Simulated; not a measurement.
Cost and result up the ladder for (Me2Ga-mu-CCH)2 (C8H14Ga2) (24 atoms). The state is a singlet with charge 0. Geometry: PBE-D4/def2-SVP.

```xyz
24

Ga    1.159   -0.525   -0.672
C     2.759    0.630   -0.516
C     0.847   -2.257   -1.578
C     0.417   -0.761    1.309
C     0.744   -1.361    2.344
Ga   -1.158    0.524    0.672
C    -2.764   -0.625    0.523
C    -0.839    2.257    1.574
C    -0.420    0.755   -1.310
C    -0.748    1.351   -2.347
H     2.517    1.543    0.062
H     3.113    0.932   -1.522
H     3.575    0.088    0.002
H     1.525   -3.032   -1.169
H    -0.199   -2.585   -1.425
H     1.032   -2.158   -2.667
H     1.028   -1.885    3.250
H    -3.590   -0.069    0.037
H    -2.536   -1.523   -0.083
H    -3.096   -0.951    1.529
H     0.221    2.558    1.460
H    -1.071    2.177    2.655
H    -1.480    3.044    1.128
H    -1.034    1.871   -3.255
```

The program on 4 threads of Arm Neoverse V2 on a shared host. Times are rough, and most runs start from the orbitals of an earlier one. PBE0-D4/def2-TZVP serves as the yardstick here, not as an exact answer. Differences are given only for rows in sets of like size (and for xTB, whose basis is part of the method), since another set adds its own error. Binding counts from free atoms at the same level (Ga doublet, C triplet, H doublet; other spins of the atoms weren't run), without zero-point energy or a counterpoise term.

The 6-31G sets use Cartesian d functions. B3LYP takes the VWN-RPA correlation. Correlated methods freeze 26 core orbitals; core or outer-core shells of Ga are correlated, in sets that lack core-valence functions. The rows differ in basis, and correlated rows in double-zeta sets carry the largest basis error.

Correlated methods converge slowly with the basis, most of all in double-zeta sets.

```csv
level,functions,wall time
HF/6-31G,158,2.6 s
PBE-D4/def2-SVP,246,4 s
B3LYP-D4/6-31G,158,4.4 s
PBE0-D4/def2-SVP,246,8.5 s
MP2/def2-SVP,246,9 s
BLYP-D4/def2-TZVP,428,10 s
PBE-D4/def2-TZVP (with forces),428,11 s
r2SCAN-D4/def2-TZVP,428,16 s
PBE0-D4/def2-TZVP,428,21 s
B97M-V/def2-TZVP,428,35 s
```

Estimate what each level gives for the binding energy per atom (eV).


```
                         level  binding energy per atom (eV)  difference from PBE0-D4/def2-TZVP (eV)
                      HF/6-31G                          2.92                                       –
               PBE-D4/def2-SVP                          4.13                                       –
                B3LYP-D4/6-31G                          4.04                                       –
              PBE0-D4/def2-SVP                          4.08                                       –
                  MP2/def2-SVP                          3.92                                       –
             BLYP-D4/def2-TZVP                          4.00                                   -0.04
PBE-D4/def2-TZVP (with forces)                          4.11                                    0.06
           r2SCAN-D4/def2-TZVP                          4.04                                    0.00
             PBE0-D4/def2-TZVP                          4.05                                    0.00
              B97M-V/def2-TZVP                          4.02                                   -0.03
```
